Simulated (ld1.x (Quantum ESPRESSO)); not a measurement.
# Logarithmic derivatives: ytterbium (Yb), ultrasoft

ytterbium (Yb), ultrasoft, made with ld1.x (Quantum ESPRESSO) 7.5 (PBEsol, scalar-relativistic). Core [Kr] 4d10, reference 4f14 5s2 5p6 5d0 6s2 6p0. Waves: 5s (bound): rcut 1.55, rcutus 1.70 bohr; 6s (bound): rcut 1.55, rcutus 1.70 bohr; 5p (bound): rcut 1.95, rcutus 2.40 bohr; 6p (bound, empty): rcut 1.95, rcutus 2.40 bohr; 5d (bound, empty): rcut 2.40, rcutus 3.20 bohr; 5d channel at 0.3 Ry: rcut 2.40, rcutus 3.20 bohr; 4f (bound): rcut 0.75, rcutus 0.95 bohr; 4f channel at 5.05 Ry: rcut 0.75, rcutus 0.95 bohr. Local part: all-electron potential smoothed inside 1.20 bohr (lloc = -1). Core correction: Bessel-smoothed model core inside 0.45 bohr. Augmentation charge: built from norm-conserving waves at rcut, not smoothed further.

The phase is arctan(r·u′/u) with u = r·R(r), unwrapped; energies in Ry, scanned from -6 to 5 Ry. A pole is an energy at which the radial function vanishes at the test radius. The pseudo phase is shifted by a multiple of π to meet the all-electron one at the reference energy, and phase errors are pseudo minus all-electron; the curves can meet again beyond the range given. Levels narrower than the energy grid can be missing from the lists of poles. n/a: not evaluated, since a narrow level or a reset projector energy made the automatic matching unsafe.

Problem. For each channel, where are the poles, and over which energies does the pseudopotential scatter like the atom?

Solution.

```json
{"channel": "s", "radius (bohr)": "3.52", "reference energy (Ry)": "-0.29", "poles, all-electron": "-4.03, 0.85", "poles, pseudo": "-4.12, 1.23", "unbroken range about the reference energy with phases within 0.05 rad": "not even at the reference energy", "phase error 1 Ry above the reference energy (rad)": "+0.084"}
{"channel": "p", "radius (bohr)": "3.52", "reference energy (Ry)": "-0.08", "poles, all-electron": "-1.99, 1.82", "poles, pseudo": "-2.07, 3.23", "unbroken range about the reference energy with phases within 0.05 rad": "not even at the reference energy", "phase error 1 Ry above the reference energy (rad)": "+0.414"}
{"channel": "d", "radius (bohr)": "3.52", "reference energy (Ry)": "-0.05", "poles, all-electron": "0.37, 3.67", "poles, pseudo": "0.29, 3.59", "unbroken range about the reference energy with phases within 0.05 rad": "not even at the reference energy", "phase error 1 Ry above the reference energy (rad)": "-0.037"}
{"channel": "f", "radius (bohr)": "3.52", "reference energy (Ry)": "-0.22", "poles, all-electron": "-0.21, 2.52", "poles, pseudo": "2.46", "unbroken range about the reference energy with phases within 0.05 rad": "n/a", "phase error 1 Ry above the reference energy (rad)": "n/a"}
```

A Bessel basis up to 400 Ry misses an occupied level by 1.24 Ry, so cutoffs and ghosts were not judged. Its overlap operator is not positive definite in a basis up to 400 Ry (lowest eigenvalue p -0.63), so the file is unfit for use: the generalised eigenproblem breaks down once the basis is large enough, and its test numbers describe a broken file. The potential misses its own reference levels by up to 1.2 eV, so it is not fit for use.

Phases in the d channel:

| E (Ry) | all-electron | pseudo |
| --- | --- | --- |
| -6.00 | 1.454 | 1.454 |
| -5.48 | 1.449 | 1.448 |
| -4.96 | 1.443 | 1.442 |
| -4.44 | 1.435 | 1.435 |
| -3.92 | 1.427 | 1.426 |
| -3.40 | 1.416 | 1.415 |
| -2.88 | 1.402 | 1.401 |
| -2.36 | 1.384 | 1.382 |
| -1.84 | 1.358 | 1.355 |
| -1.32 | 1.316 | 1.311 |
| -0.80 | 1.229 | 1.216 |
| -0.28 | 0.832 | 0.675 |
| 0.24 | -1.459 | -1.529 |
| 0.76 | -1.763 | -1.794 |
| 1.28 | -2.072 | -2.151 |
| 1.80 | -3.549 | -3.767 |
| 2.32 | -4.418 | -4.451 |
| 2.84 | -4.597 | -4.610 |
| 3.36 | -4.678 | -4.687 |
| 3.88 | -4.734 | -4.742 |
| 4.40 | -4.785 | -4.798 |
| 4.92 | -4.849 | -4.881 |

Cost: the run behind this took 3.2 s of wall time on one thread (processor not recorded).
